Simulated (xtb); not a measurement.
CH3O (SMILES C[O-]), charge -1, singlet, from a rough starting geometry.

Here is a job for xtb.
```
$ xtb mol.xyz --gfn 2 --chrg -1 --opt vtight --json

# file mol.xyz
5

C      0.00214042     0.08429217    -0.02180903
O      0.06190444    -1.31424090     0.03930422
H     -0.97687741     0.35804627    -0.03026839
H      0.49034465     0.49023383     0.89644349
H      0.54345574     0.45436893    -0.93503823
```

Task: Estimate the HOMO-LUMO gap that GFN2-xTB (xtb) returns for this input.

Result: 10.73 eV

Task: What is the computed total energy at the end of the optimisation (GFN2-xTB)?

Result: -7.8717 Eh
